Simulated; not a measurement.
Task: Cm LXVI, configuration [Ar] 3d10 4s2 4p1. All-electron calculation, scalar-relativistic Kohn-Sham, BLYP, spin-polarised, spherical densities, finite nucleus; open shells are filled with parallel spins first (spin-orbit coupling, left out, can overturn this in heavy ions); Fermi nuclear charge, rms radius 5.8153 fm. Program: a radial shooting solver on a logarithmic mesh with Libxc functionals. Some entries of the table are withheld. Estimate them.

orbital  occ.  eigenvalue (hartree)  <r> (bohr)  r(max) (bohr)
1s up       1             -4883.225     0.01280       0.007510
1s down     1             -4883.164     0.01280       0.007510
2s up       1             -1049.910     0.05361        0.04515
2s down     1             -1049.876     0.05361        0.04515
2p up       3             -886.8084     0.05051        0.03903
2p down     3             -886.7585     0.05051        0.03903
3s up       1             -373.2346      0.1363         0.1271
3s down     1             -373.1771      0.1363         0.1271
3p up       3             -327.7848      0.1405         0.1303
3p down     3             -327.7191      0.1404         0.1303
3d up       5             -292.5638         (1)         0.1062
3d down     5             -292.5045         (2)         0.1062
4s up       1             -184.6304      0.2686            (3)
4s down     1             -184.2966      0.2685            (4)
4p up       1             -167.4936      0.2812         0.2806
4p down     0             -167.1489      0.2811         0.2804

Result: 
(1) 3d up <r> (bohr): 0.1273
(2) 3d down <r> (bohr): 0.1272
(3) 4s up r(max) (bohr): 0.2667
(4) 4s down r(max) (bohr): 0.2665

Run time: the calculation behind this took 0.18 s of wall time on one thread (processor not recorded).
